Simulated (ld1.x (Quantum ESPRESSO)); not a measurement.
## Building the TM potential for Te (Z = 52) (PBE, scalar-relativistic).

Input for ld1.x (Quantum ESPRESSO) 7.5:

```
&input
   title='Te', zed=52., rel=1, dft='PBE', iswitch=3,
   config='[Kr] 4d10 5s2 5p2',
   nld=3, rlderiv=1.65, eminld=-12.0, emaxld=5.0, deld=0.04
 /
 &inputp
   pseudotype=2, tm=.true., lloc=1,
   nlcc=.true.,
   file_pseudopw='Te.UPF', file_wfcaegen='ae.wfc', file_wfcncgen='nc.wfc', file_beta='beta', file_chi='chi'
 /
3
5S  1  0   2.00   0.00  1.50  1.50  0.0
4D  3  2  10.00   0.00  1.20  1.20  0.0
4P  2  1   6.00   0.00  1.40  1.40  0.0
 &test
   configts(1)='4p6 4d10 5s2 5p2'
 /
```

Command:

```bash
ld1.x < Te.in > Te.out
```

Output (shortened: banner, matrices, multipoles, cross overlaps and the repeated all-electron block are left out):

```
Program LD1 v.7.5
     --------------------------- All-electron run ----------------------------

     Te
     scalar relativistic calculation

     atomic number is 52.00
     dft =PBE   lsd =0 sic =0 latt =0  beta=0.20 tr2=1.0E-14
     Exchange-correlation= PBE
                           (   1   4   3   4   0   0   0)
     mesh =1245 r(mesh) =  99.36066 a.u. xmin = -7.00 dx = 0.01250
     1 Ry =  13.60569312 eV, c = 137.03599908

     n l     nl                  e(Ry)          e(Ha)          e(eV)
     1 0     1S 1( 2.00)     -2326.1613     -1163.0807    -31649.0370
     2 0     2S 1( 2.00)      -357.9346      -178.9673     -4869.9480
     2 1     2P 1( 6.00)      -321.4546      -160.7273     -4373.6131
     3 0     3S 1( 2.00)       -72.3804       -36.1902      -984.7850
     3 1     3P 1( 6.00)       -60.5232       -30.2616      -823.4601
     4 0     4S 1( 2.00)       -13.5102        -6.7551      -183.8157
     4 1     4P 1( 6.00)        -9.8358        -4.9179      -133.8230
     3 2     3D 1(10.00)       -42.5999       -21.3000      -579.6015
     4 2     4D 1(10.00)        -4.4825        -2.2412       -60.9875
     5 0     5S 1( 2.00)        -2.4044        -1.2022       -32.7142
     5 1     5P 1( 2.00)        -1.6393        -0.8196       -22.3038

     final scf error:  5.1E-15 reached in  23 iterations

     Etot =  -13586.937253 Ry,   -6793.468626 Ha, -184859.698745 eV

     Ekin =   14236.208278 Ry,    7118.104139 Ha,  193693.481072 eV
     Encl =  -32797.213261 Ry,  -16398.606630 Ha, -446228.818913 eV
     Eh   =    5323.971031 Ry,    2661.985516 Ha,   72436.316047 eV
     Exc  =    -349.903302 Ry,    -174.951651 Ha,   -4760.676951 eV

     normalization and overlap integrals

     s(1S/1S) =  1.000000  <r> =   0.0278  <r2> =    0.0010  r(max) =   0.0178
     s(2S/2S) =  1.000000  <r> =   0.1198  <r2> =    0.0169  r(max) =   0.1014
     s(2P/2P) =  1.000000  <r> =   0.1048  <r2> =    0.0134  r(max) =   0.0810
     s(3S/3S) =  1.000000  <r> =   0.3221  <r2> =    0.1186  r(max) =   0.2934
     s(3P/3P) =  1.000000  <r> =   0.3202  <r2> =    0.1189  r(max) =   0.2861
     s(4S/4S) =  1.000000  <r> =   0.7645  <r2> =    0.6604  r(max) =   0.7038
     s(4P/4P) =  1.000000  <r> =   0.8207  <r2> =    0.7679  r(max) =   0.7399
     s(3D/3D) =  1.000000  <r> =   0.2968  <r2> =    0.1043  r(max) =   0.2372
     s(4D/4D) =  1.000000  <r> =   0.9680  <r2> =    1.0994  r(max) =   0.8076
     s(5S/5S) =  1.000000  <r> =   1.9754  <r2> =    4.3872  r(max) =   1.7529
     s(5P/5P) =  1.000000  <r> =   2.3422  <r2> =    6.1999  r(max) =   2.0365

     ------------------------ End of All-electron run ------------------------

     --------------------- Generating NC pseudopotential ---------------------

      Generating local pot.: lloc=1, matching radius rcloc =   1.4000

      Computing core charge for nlcc:

       r > 0.51 : true rho core
       r < 0.51 : rho core = a sin(br)/r    a=  60.59  b=   5.17

      Integrated core pseudo-charge :  11.26

      Wfc   5S  rcut= 1.490  Using Troullier-Martins method

      Wfc   4D  rcut= 1.190  Using Troullier-Martins method

     ------------------- End of pseudopotential generation -------------------

     Computing logarithmic derivative in   1.65703
     Computing logarithmic derivative in   1.65703
     Computing the partial wave expansion
     R is outside the sphere for l=    0 j= 0.00
       no projector for channel:   1
     R is outside the sphere for l=    2 j= 0.00

     ---------------------- Testing the pseudopotential ----------------------

     Te
     scalar relativistic calculation

     atomic number is 52.00   valence charge is 22.00
     dft =PBE   lsd =0 sic =0 latt =0  beta=0.20 tr2=1.0E-14
     mesh =1245 r(mesh) =  99.36066 xmin = -7.00 dx = 0.01250

     n l     nl             e AE (Ry)        e PS (Ry)    De AE-PS (Ry)
     2 1     4P   1( 6.00)       -9.83581       -9.83581       -0.00000
     3 2     4D   1(10.00)       -4.48250       -4.48254        0.00004
     1 0     5S   1( 2.00)       -2.40445       -2.40445       -0.00000
     3 1     5P   1( 2.00)       -1.63930       -1.72364        0.08434  !

     eps = 1.3E-15  iter = 25

     Etot =  -13586.937253 Ry,   -6793.468626 Ha, -184859.698745 eV
     Etotps =  -460.954324 Ry,    -230.477162 Ha,   -6271.603073 eV

     Ekin =     182.701947 Ry,      91.350973 Ha,    2485.786623 eV
     Encl =    -885.029385 Ry,    -442.514692 Ha,  -12041.438212 eV
     Ehrt =     326.732170 Ry,     163.366085 Ha,    4445.417640 eV
     Ecxc =     -71.695061 Ry,     -35.847531 Ha,    -975.461004 eV
     (Ecc =     -29.961357 Ry,     -14.980678 Ha,    -407.645028 eV)
     Epseu=     -13.663995 Ry,      -6.831997 Ha,    -185.908120 eV

     ---------------------- End of pseudopotential test ----------------------
```

Note: ghost state, extra bound levels that the all-electron valence spectrum of the same l lacks: s at -116.2 eV. A true bound ghost makes a file unfit for plane-wave use. The potential misses its own reference levels by up to 1.1 eV, so it is not fit for use. ld1.x takes every shell without a wave as core, so the model core holds the 5p electrons as well and exchange and correlation see them twice. This cancels in the reference configuration, but the file is broken for other ones, and its errors say nothing about a proper core correction.

Generation and configuration tests took about 2.7 s on one core of a shared server CPU.
